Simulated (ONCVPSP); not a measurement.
**Which change was made? (Md, ONCV)**

Md (Z = 101), optimised norm-conserving Vanderbilt (ONCV), made with ONCVPSP 4.0.1 (PBE, scalar-relativistic). Core [Xe] 4f14 5d10, reference 5f12.5 6s2 6p6 6d0.5 7s2. Waves: 6s+7s: rc 2.30 bohr, ncon 5, nbas 8, qcut 5 1/bohr, 2 projectors; 6p: rc 1.80 bohr, ncon 4, nbas 9, qcut 5 1/bohr, 2 projectors, debl 1.5 Ha; 6d: rc 2.35 bohr, ncon 4, nbas 8, qcut 4.1 1/bohr, 2 projectors, debl 2.8 Ha; 5f: rc 1.40 bohr, ncon 3, nbas 8, qcut 11.7 1/bohr, local. Local part: the f channel. Core correction: none.

Cutoffs, loose and tight: the cutoffs (Ha) at which the residual kinetic energy of the hardest occupied pseudo-wave falls to 1 and 0.1 mHa per electron. They do not see the model core or the augmentation charge, which bear on the density cutoff. Test errors are all-electron minus pseudo excitation energies from the reference, over the configurations 5f13 6s2 6p6 6d0 7s2; 5f13 6s2 6p6 6d0 7s1; 5f13 6s2 6p6 6d0 7s0; 5f12 6s2 6p6 6d1 7s1; variants that change the core or the reference have their own tests. The largest error is taken over the tests solved by every variant that gives reliable tests at all, those not shown here included: 5f12 6s2 6p6 6d1 7s1; 5f13 6s2 6p6 6d0 7s1; 5f13 6s2 6p6 6d0 7s2.

The base gives: outcome: generated; cutoff, loose: 56 Ha; cutoff, tight: 76 Ha; bound ghosts: s; GHOST(+) flags above zero: p, d; largest test error (meV): -28.

Q: After one change the result is: outcome: generated; cutoff, loose: 76 Ha; cutoff, tight: 196 Ha; bound ghosts: s; GHOST(+) flags above zero: p, d; largest test error (meV): -23. Which change was it?
A. f: qcut 12
B. f: qcut 8.3
C. f: qcut 9.1
D. f: qcut 16.3

A: C. The others give: f: qcut 12 → outcome: generated; cutoff, loose: 58 Ha; cutoff, tight: 76 Ha; bound ghosts: s, p; GHOST(+) flags above zero: d; largest test error (meV): -28 | f: qcut 16.3 → outcome: generated; cutoff, loose: 74 Ha; cutoff, tight: 86 Ha; bound ghosts: s, p; GHOST(+) flags above zero: d; largest test error (meV): -30 | f: qcut 8.3 → outcome: generated; bound ghosts: p; GHOST(+) flags above zero: s, d; largest test error (meV): -21.

Cost: 5 timed runs behind this needed 7.1 to 7.4 s of wall time each (median 7.1 s), on one thread (processor not recorded).
